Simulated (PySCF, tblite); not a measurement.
Rigid-rotor lines calculated for a species of formula C7H8O4 (commonest isotopes; PBE0/pcSseg-1 in PySCF (dipole) on a GFN2-xTB geometry, gas phase), labelled J(Ka,Kc):

```json
{"transition": "2(1,1) ← 1(1,0)", "MHz": "4162.3"}
{"transition": "2(0,2) ← 1(0,1)", "MHz": "4021.4"}
{"transition": "1(0,1) ← 0(0,0)", "MHz": "2020.5"}
{"transition": "2(1,2) ← 1(1,1)", "MHz": "3919.6"}
{"transition": "1(1,1) ← 0(0,0)", "MHz": "2521.9"}
```

Q: Find the rotational constants.

A: 1(0,1) ← 0(0,0) is B + C, 2(1,1) ← 1(1,0) is 3B + C and 2(1,2) ← 1(1,1) is B + 3C, so B − C is half the difference of the last two, 121.4 MHz. 1(1,1) ← 0(0,0) is A + C. A = 1572.4, B = 1070.9, C = 949.6 MHz.

Q: What moments of inertia, asymmetry and inertial defect follow?

A: I = 505379 MHz·u·Å² over each constant: Ia = 321.41, Ib = 471.92, Ic = 532.23 u·Å²; κ = (2B − A − C)/(A − C) = -0.610 (asymmetric top); Δ = Ic − Ia − Ib = -261.10 u·Å².

Q: Which dipole components do these lines need?

A: μa and μb (a-type: ΔKa even, ΔKc odd; b-type: both odd). The calculation gives |μa| = 6.22 D, |μb| = 1.32 D, |μc| = 1.06 D.

Q: Where do these fall, and of which type are they? 2(0,2) ← 1(1,1); 3(1,3) ← 2(1,2); 2(2,0) ← 2(1,1); 3(0,3) ← 2(0,2); 3(3,1) ← 3(2,2); 2(1,1) ← 1(0,1); 2(1,2) ← 2(0,2); 3(1,2) ← 2(0,2); 1(1,0) ← 1(0,1); 3(3,1) ← 2(2,0); 3(2,1) ← 2(1,2); 3(2,1) ← 2(2,0); 3(2,1) ← 2(1,1); 3(3,0) ← 2(2,1); 2(2,0) ← 1(1,0).

A: 
```json
{"transition": "2(1,2) ← 2(0,2)", "MHz": "400", "type": "c", "branch": "Q"}
{"transition": "1(1,0) ← 1(0,1)", "MHz": "623", "type": "b", "branch": "Q"}
{"transition": "2(2,0) ← 2(1,1)", "MHz": "1524", "type": "b", "branch": "Q"}
{"transition": "3(3,1) ← 3(2,2)", "MHz": "2822", "type": "b", "branch": "Q"}
{"transition": "2(0,2) ← 1(1,1)", "MHz": "3520", "type": "b", "branch": "R"}
{"transition": "2(1,1) ← 1(0,1)", "MHz": "4785", "type": "c", "branch": "R"}
{"transition": "2(2,0) ← 1(1,0)", "MHz": "5686", "type": "c", "branch": "R"}
{"transition": "3(1,3) ← 2(1,2)", "MHz": "5868", "type": "a", "branch": "R"}
{"transition": "3(0,3) ← 2(0,2)", "MHz": "5987", "type": "a", "branch": "R"}
{"transition": "3(2,1) ← 2(2,0)", "MHz": "6136", "type": "a", "branch": "R"}
{"transition": "3(1,2) ← 2(0,2)", "MHz": "6994", "type": "c", "branch": "R"}
{"transition": "3(2,1) ← 2(1,1)", "MHz": "7660", "type": "c", "branch": "R"}
{"transition": "3(2,1) ← 2(1,2)", "MHz": "8024", "type": "b", "branch": "R"}
{"transition": "3(3,1) ← 2(2,0)", "MHz": "8864", "type": "b", "branch": "R"}
{"transition": "3(3,0) ← 2(2,1)", "MHz": "8885", "type": "b", "branch": "R"}
```

Q: Which structure gave them?

A: `O1[C@@H](C=C)[C@H](OC(C1=O)=O)C`, point group C1. Three constants can't fix a structure by themselves; this is the one that was computed:
```xyz
19
C7H8O4 angstrom
C      2.151    0.487    0.689
C      1.422   -0.490    0.185
C      0.363   -0.323   -0.873
O      0.395    0.964   -1.483
C     -0.146    1.981   -0.798
O     -0.181    3.089   -1.247
C     -0.735    1.646    0.592
O     -0.759    2.449    1.478
O     -1.244    0.418    0.748
C     -1.054   -0.527   -0.305
C     -1.318   -1.911    0.263
H      2.068    1.511    0.362
H      2.884    0.295    1.452
H      1.545   -1.510    0.519
H      0.542   -1.027   -1.694
H     -1.773   -0.309   -1.110
H     -0.677   -2.097    1.119
H     -2.351   -1.971    0.594
H     -1.142   -2.666   -0.498
```

The values belong to one conformer (point group C1) with, in the numbering `[CH2:1]=[CH:2][C@@H:3]1[O:4][C:5](=[O:6])[C:7](=[O:8])[O:9][C@@H:10]1[CH3:11]`, C1–C2–C3–O4 12°, C2–C3–O4–C5 -78°, C3–O4–C5–O6 -179°, O4–C5–C7–O8 150°, C5–C7–O9–C10 8°. Its GFN2-xTB frequencies are all real (lowest 71 cm⁻¹). No vibrational averaging or centrifugal distortion is included, and the geometry carries the error of its method. A rigid rotor knows nothing of internal rotation, which can split or shift real lines.

One of the runs behind this, the PBE0/pcSseg-1 NMR shielding run (19 atoms in its input), took 46 s of wall time on one thread (processor not recorded).
